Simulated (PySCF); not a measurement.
Species: C5H5F3S.
SMILES with atom numbers: `[CH2:1]=[CH:2]/[CH:3]=[CH:4]/[S:5][C:6]([F:7])([F:8])[F:9]` (hydrogens: H10, H11 on C1; H12 on C2; H13 on C3; H14 on C4)

The geometry is computed with GFN2-xTB (gas phase).

Question: Give the optimised bond lengths and angles.

Answer: 
```
               bond  length (Å)
              C1=C2       1.329
              C2–C3       1.444
              C3=C4       1.332
              C4–S5       1.758
              S5–C6       1.826
C6–F7, C6–F8, C6–F9       1.333
             C1–H10       1.077
             C1–H11       1.076
             C2–H12       1.081
             C3–H13       1.079
             C4–H14       1.079
```

Bonds in one row agree within 0.01 Å and their mean is given. A selection of angles:
```
     angle  degrees
 C2–C1–H10    121.6
 C2–C1–H11    121.8
H10–C1–H11    116.6
  C1–C2–C3    123.0
 C1–C2–H12    120.6
 C3–C2–H12    116.4
  C2–C3–C4    121.9
 C2–C3–H13    115.8
 C4–C3–H13    122.3
  C3–C4–S5    129.1
 C3–C4–H14    122.1
 S5–C4–H14    108.8
  C4–S5–C6    102.7
  S5–C6–F7    112.5
  S5–C6–F9    109.1
  F7–C6–F8    107.0
```

Dihedral angles: C1–C2–C3–C4 180° (antiperiplanar); C2–C3–C4–S5 180° (antiperiplanar); C3–C4–S5–C6 -6° (synperiplanar); C4–S5–C6–F7 -57° (synclinal). The mirror-image conformer, all signs reversed, is as good.

Of the pairs four or more bonds apart, F8···H13 is among the closest relative to their van der Waals radii: 2.44 Å, 91 % of the sum of Bondi's values. S5 (sulfide sulfur) is bent (angle 102.7°). The C–S distances run from 1.758 Å (C4–S5, drawn single) to 1.826 Å (S5–C6, drawn single), a spread of 0.068 Å. The 3 C–C bonds span 1.329 Å (C1=C2, drawn double) to 1.444 Å (C2–C3, drawn single), a spread of 0.115 Å.

Point group: near Cs, missed by 0.20 Å at most; the miss may be what the optimiser left on a soft mode. Whether it is a minimum is left open (no frequencies). The numbers are those of one conformer.

The PBE0/pcSseg-1 NMR shielding run behind this (14 atoms in its input) took 21 s (wall time) on one thread of AMD EPYC 9R45, with a peak memory of 0.88 GiB. The host was shared, so the time is rough.
